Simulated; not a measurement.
Reactions of C₃H₉BS (`CCCBS`).

Gas-phase electronic energies from the program, PBE0-D4/def2-TZVP geometries. CCSD(T)/CBS adds triple-zeta CCSD(T) − MP2 to the extrapolated MP2 energy (def2 sets, frozen cores). This one scheme is used for every species. DFT in def2-TZVPP. For Ge outer-core shells are correlated without core-valence functions, which leaves a few kJ/mol of doubt a bond. Scalar relativity is left out up to krypton. Each species was taken in one conformer, which may not be the lowest.

```
                                                    reaction  PBE-D4 (eV)  ωB97M-V (eV)  B2PLYP (eV)  CCSD(T)/CBS(def2) (eV)
`CCCBS` + `[OH][GeH]([F])[F]` → `CC[O][GeH]([F])[F]` + `CBS`         0.40          0.41         0.34                    0.43
                           `CCCBS` + `CCS` → `CCCSCC` + `BS`         0.43          0.44         0.42                    0.41
                               `CCCBS` + CH₄ → `CBS` + `CCC`         0.01          0.00        -0.05                    0.01
                   `CCCBS` + `N[SiH3]` → `N[SiH2]CBS` + `CC`        -0.75         -0.73        -0.72                   -0.71
             `CCCBS` + `[SiH3]OCCS` → `[SiH3]OBS` + `CCCCCS`        -1.56         -1.62        -1.64                   -1.66
                              `CCCBS` + HCl → `CCCCl` + `BS`         0.57          0.57         0.51                    0.57
                       `CCCBS` + `OCCCF` → `COCCCF` + `CCBS`         0.38          0.39         0.34                    0.43
                           `CCCBS` + `CCO` → `CCOBS` + `CCC`        -1.27         -1.33        -1.41                   -1.31
                     `CCCBS` + `O=COCO` → `COCOC=O` + `CCBS`         0.57          0.58         0.51                    0.60
                         `CCCBS` + `OBCl` → `OBBS` + `CCCCl`         1.77          1.85         1.80                    1.81
```

Largest T1 diagnostic: 0.016, for `OBBS`.

Wall times of runs on species here (2 to 18 atoms): PBE-D4/def2-TZVPP single point (26 runs), 0.25 to 17 s each on 2 to 8 threads, plus one NVIDIA H100 GPU for 3 of the runs; PBE0-D4/def2-TZVP vibrational analysis (20 runs), 1.5 s to 4.7 min each on 2 to 8 threads, plus one NVIDIA H100 GPU for one of the runs. They ran on various AMD EPYC, Arm Neoverse and Intel Xeon processors (where recorded). Some hosts and some GPUs were shared, so the times are rough. The program was a development build.
